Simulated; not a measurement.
Values are calculated unless marked as measured or tabulated.
Valence configurations of Am III (all share [Rn]). Level of theory: non-relativistic Kohn-Sham, r2SCAN, spin-polarised, spherical densities, point nucleus; open shells are filled with parallel spins first (spin-orbit coupling, left out, can overturn this in heavy ions); meta-GGA in the generalised Kohn-Sham scheme; relativity is left out, which matters for an element this heavy (a radial shooting solver on a logarithmic mesh with Libxc functionals). Energies are relative to 5f7; eigenvalues in eV for spin up.

\begin{tabular}{lrrrrrr}
valence & E (eV) & moment (Bohr magnetons) & e(5f) & e(6d) & e(7p) & e(7s) \\ \hline
5f7 & 0.000 & 7 & -23.539 & - & - & - \\
5f6.5 6d0.5 & 5.171 & 7 & -25.753 & -14.784 & - & - \\
5f5.5 6d0.5 7s1 & 20.691 & 7 & -33.062 & -18.360 & - & -15.225 \\
5f6 7s1 & 13.688 & 7 & -30.781 & - & - & -14.875 \\
5f6.5 7s0.5 & 6.327 & 7 & -27.156 & - & - & -13.565 \\
5f6 6d1 & 10.984 & 7 & -27.968 & -15.677 & - & - \\
5f5 7s2 & 33.955 & 5 & -38.354 & - & - & -16.234 \\
5f5.5 7s1.5 & 23.289 & 6 & -34.584 & - & - & -15.622 \\
5f5.5 6d0.5 7p1 & 24.262 & 7 & -33.908 & -18.933 & -11.975 & - \\
5f6 7p1 & 17.117 & 7 & -31.639 & - & -11.776 & - \\
\end{tabular}

NIST lists [Rn] 5f7 as the ground configuration; this level of theory agrees among the configurations tried. The energies are those of spherical high-spin densities, not of single terms. Relativity is left out, which favours d and f over s occupation in heavy atoms.

Time and hardware: 10 timed runs behind this took 0.25 to 0.31 s of wall time each (median 0.27 s), on one thread (processor not recorded).
